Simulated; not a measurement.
Basis sets compared for the cluster Hg₃O₂. The state is a singlet with charge 0. Geometry PBE-D4/def2-SVP. The program on 4 threads of Intel Xeon on a shared host; times are rough, and most runs start from earlier orbitals.

```
atom   x (Å)   y (Å)   z (Å)
 Hg1   1.457   0.758  -1.349
 Hg2  -0.399   0.399   1.061
 Hg3  -0.512  -1.704  -1.163
  O4   0.945   1.796   0.611
  O5  -1.491  -1.250   0.841
```

In the def2 sets Hg takes a core potential; there is no spin–orbit coupling. The restricted singlet is unstable towards broken spin symmetry in Hartree–Fock (as tested in another run); at PBE-D4/def2-SVP, PBE-D4/def2-TZVP, PBE0-D4/def2-SVP, PBE0-D4/def2-TZVP this wasn't settled. Another isomer (singlet) lies 0.80 eV lower at PBE0-D4/def2-TZVP; other spin states weren't run for this one.

Binding counts from free atoms (Hg singlet, O triplet) in the same basis, without a counterpoise term.

```json
{"level": "PBE-D4/def2-SVP", "functions": "124", "energy (Eh)": "-610.6453", "HOMO (eV)": "-5.59", "LUMO (eV)": "-5.04", "binding per atom (eV)": "0.88", "wall time": "4.5 s"}
{"level": "PBE0-D4/def2-SVP", "functions": "124", "energy (Eh)": "-610.4751", "HOMO (eV)": "-6.59", "LUMO (eV)": "-4.49", "binding per atom (eV)": "0.52", "wall time": "6.5 s"}
```

(1) Estimate the rows for PBE-D4/def2-TZVP (with forces), PBE0-D4/def2-TZVP.

## Answers

(1) 
| level | functions | energy (Eh) | HOMO (eV) | LUMO (eV) | binding per atom (eV) | wall time |
| --- | --- | --- | --- | --- | --- | --- |
| PBE-D4/def2-TZVP (with forces) | 191 | -610.8632 | -5.76 | -5.13 | 0.95 | 10 s |
| PBE0-D4/def2-TZVP | 191 | -610.6940 | -6.72 | -4.56 | 0.61 | 18 s |
